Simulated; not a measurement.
Reaction (redistribution): `[NH2][Y]([NH2])[O][SiH3]` + `NBOCF` → `[NH2][Y]([NH2])[NH2]` + `FCOBO[SiH3]`

Computed with an electronic-structure code on PBE0-D4/def2-TZVP structures; ΔE is electronic, products minus reactants. CCSD(T)/CBS adds triple-zeta CCSD(T) − MP2 to the extrapolated MP2 energy (def2 sets, frozen cores). Functionals use def2-TZVPP. def2 core potentials past Kr. For Y outer-core shells are correlated without core-valence functions, which leaves a few kJ/mol of doubt a bond. Each species was taken in one conformer, which may not be the lowest.

```csv
level,ΔE (kJ/mol),difference from CCSD(T)/CBS
PBE0-D4,92.3,1.8
ωB97M-V,91.3,0.8
B2PLYP,93.4,2.9
HF/def2-TZVPP,91.7,1.2
SCS-MP2/def2-TZVPP,92.2,1.7
CCSD(T)/def2-TZVPP,90.3,-0.2
HF/def2-QZVPP,92.5,2.0
MP2/def2-QZVPP,93.0,2.5
SCS-MP2/def2-QZVPP,92.7,2.2
HF/CBS(def2),92.6,2.1
CCSD(T)/CBS,90.5,0
```

Largest T1 diagnostic among the species: 0.013.

CCSD(T)/CBS has its own doubt, a few kJ/mol and more with outer-core shells, so smaller differences from it don't rank the levels.

Wall times of runs on species here (10 to 12 atoms): PBE0-D4/def2-TZVPP single point (4 runs), 1.6 to 3.6 s each; CCSD(T)/def2-TZVPP single point (4 runs), 87 s to 5.8 min each. They ran on 4 threads of various AMD EPYC and Arm Neoverse processors. The hosts were shared, so the times are rough. The program was a development build.
